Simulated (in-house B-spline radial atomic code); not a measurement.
Radial electron density of Md, [Rn] 5f13 7s2. Computed with a B-spline radial code for spherical atoms: scalar-relativistic (X2C) BLYP, spin-polarised, spherical fractional occupations, Fermi nucleus of rms radius 5.89206 fm.

One-electron X2C: radii and densities carry no picture-change correction, so inner-shell <1/r> comes out high (for 1s by about 2 % at Z = 33, 5 % at 54, 10 % at 75, 30 % at 118) and <r> low.

Columns: r (bohr), 4πr²n(r) (electrons per bohr), bar.

```
0.000198     11.7 ###
0.000251    15.43 ###
0.000318    20.09 ####
0.000403     25.9 ######
 0.00051    33.07 #######
0.000646    41.89 #########
0.000819    52.63 ###########
 0.00104    65.51 ##############
 0.00131    79.95 #################
 0.00167    97.03 #####################
 0.00211    114.7 #########################
 0.00267    132.5 ############################
 0.00339    148.9 ################################
 0.00429    160.9 ###################################
 0.00544    166.3 ####################################
 0.00689    163.4 ###################################
 0.00873    152.8 #################################
  0.0111    138.7 ##############################
   0.014    130.3 ############################
  0.0178    136.5 #############################
  0.0225    160.2 ##################################
  0.0285    190.6 #########################################
  0.0361      205 ############################################
  0.0457    189.7 #########################################
   0.058    163.7 ###################################
  0.0734    165.9 ####################################
   0.093    193.9 ##########################################
   0.118    192.1 #########################################
   0.149    148.2 ################################
   0.189    129.4 ############################
    0.24    148.9 ################################
   0.304    129.6 ############################
   0.385    76.28 ################
   0.488    54.02 ############
   0.618    52.83 ###########
   0.783     41.2 #########
   0.992    26.84 ######
    1.26    17.12 ####
    1.59    9.887 ##
    2.02    4.537 #
    2.55    1.942 
    3.24   0.9768 
     4.1   0.5633 
     5.2   0.2651 
    6.58   0.0855 
    8.34   0.0167 
    10.6 0.001763 
    13.4 9.73e-05
```

On this grid the curve has 4 maxima, near 0.00544, 0.0361, 0.093, 0.24 bohr.

The 5f down radial function P(r) = rR(r), positive near the nucleus:

```tsv
r (bohr)	P
0.0178	0.001947
0.0285	0.009266
0.0457	0.03914
0.0734	0.1364
0.118	0.3501
0.189	0.5478
0.304	0.279
0.488	-0.5467
0.783	-1.035
1.26	-0.7673
2.02	-0.3474
3.24	-0.1111
5.2	-0.02437
8.34	-0.002857
```

Run time: the calculation behind this needed 0.37 s (wall time) on one thread (processor not recorded).
